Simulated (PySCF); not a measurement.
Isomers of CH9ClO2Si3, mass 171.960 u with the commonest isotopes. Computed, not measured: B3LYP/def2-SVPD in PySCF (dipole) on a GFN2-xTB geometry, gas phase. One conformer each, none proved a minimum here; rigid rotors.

Problem. Order these by rotational constant B, smallest first.
A. `[OH:1][Si@@H:2]([SiH3:3])[CH2:4][O:5][SiH2:6][Cl:7]` with H–O1–Si2–Si3 -173°, O1–Si2–C4–O5 64°, Si2–C4–O5–Si6 -86°, C4–O5–Si6–Cl7 73°
B. `[SiH3:1][O:2][CH2:3][SiH2:4][O:5][SiH2:6][Cl:7]` with Si1–O2–C3–Si4 -174°, O2–C3–Si4–O5 50°, C3–Si4–O5–Si6 -18°, Si4–O5–Si6–Cl7 63°
C. `[CH3:1][O:2][SiH2:3][O:4][SiH2:5][SiH2:6][Cl:7]` with C1–O2–Si3–O4 -179°, O2–Si3–O4–Si5 4°, Si3–O4–Si5–Si6 -5°, O4–Si5–Si6–Cl7 -178°
D. `[CH3:1][Si@@H:2]([O:3][SiH3:4])[O:5][SiH2:6][Cl:7]` with C1–Si2–O3–Si4 118°, C1–Si2–O5–Si6 -93°, Si2–O5–Si6–Cl7 54°

Solution. A (580.0 MHz), C (635.6 MHz), D (827.3 MHz), B (962.0 MHz).

Problem. Order these by rotational constant C, largest first.
A. `[SiH3:1][O:2][CH2:3][SiH2:4][O:5][SiH2:6][Cl:7]` with Si1–O2–C3–Si4 -174°, O2–C3–Si4–O5 50°, C3–Si4–O5–Si6 -18°, Si4–O5–Si6–Cl7 63°
B. `[CH3:1][O:2][SiH2:3][O:4][SiH2:5][SiH2:6][Cl:7]` with C1–O2–Si3–O4 -179°, O2–Si3–O4–Si5 4°, Si3–O4–Si5–Si6 -5°, O4–Si5–Si6–Cl7 -178°
C. `[CH3:1][Si@@H:2]([O:3][SiH3:4])[O:5][SiH2:6][Cl:7]` with C1–Si2–O3–Si4 118°, C1–Si2–O5–Si6 -93°, Si2–O5–Si6–Cl7 54°

Solution. C (667.1 MHz), A (643.5 MHz), B (493.1 MHz).

Problem. Order these by out-of-plane moment Σ m c² = (Ia + Ib − Ic)/2, smallest first.
A. `[SiH3:1][O:2][CH2:3][SiH2:4][O:5][SiH2:6][Cl:7]` with Si1–O2–C3–Si4 -174°, O2–C3–Si4–O5 50°, C3–Si4–O5–Si6 -18°, Si4–O5–Si6–Cl7 63°
B. `[CH3:1][Si@@H:2]([O:3][SiH3:4])[O:5][SiH2:6][Cl:7]` with C1–Si2–O3–Si4 118°, C1–Si2–O5–Si6 -93°, Si2–O5–Si6–Cl7 54°
C. `[OH:1][Si@@H:2]([SiH3:3])[CH2:4][O:5][SiH2:6][Cl:7]` with H–O1–Si2–Si3 -173°, O1–Si2–C4–O5 64°, Si2–C4–O5–Si6 -86°, C4–O5–Si6–Cl7 73°
D. `[CH3:1][O:2][SiH2:3][O:4][SiH2:5][SiH2:6][Cl:7]` with C1–O2–Si3–O4 -179°, O2–Si3–O4–Si5 4°, Si3–O4–Si5–Si6 -5°, O4–Si5–Si6–Cl7 -178°

Solution. D (10.29 u·Å²), C (24.06 u·Å²), A (63.82 u·Å²), B (106.39 u·Å²).

| SMILES | point group | Ia (u·Å²) | Ib (u·Å²) | Ic (u·Å²) | κ | μa (D) | μb (D) | μc (D) |
| --- | --- | --- | --- | --- | --- | --- | --- | --- |
| C[Si@@H](O[SiH3])O[SiH2]Cl | C1 | 359.57 | 610.85 | 757.63 | -0.57 | 0.37 | 0.12 | 0.22 |
| CO[SiH2]O[SiH2][SiH2]Cl | near Cs | 250.29 | 795.18 | 1024.87 | -0.81 | 2.98 | 1.21 | 0.05 |
| [SiH3]OC[SiH2]O[SiH2]Cl | C1 | 387.65 | 525.32 | 785.33 | -0.04 | 1.06 | 0.69 | 0.25 |
| O[Si@@H]([SiH3])CO[SiH2]Cl | C1 | 202.22 | 871.35 | 1025.45 | -0.91 | 0.70 | 1.60 | 0.55 |

Cost: 4 timed runs behind this (TDDFT B3LYP/def2-SVPD; inputs of 16 atoms) took 54 s to 1.8 min of wall time each, on one thread of various Arm Neoverse and Intel Xeon processors. The hosts were shared with other jobs.
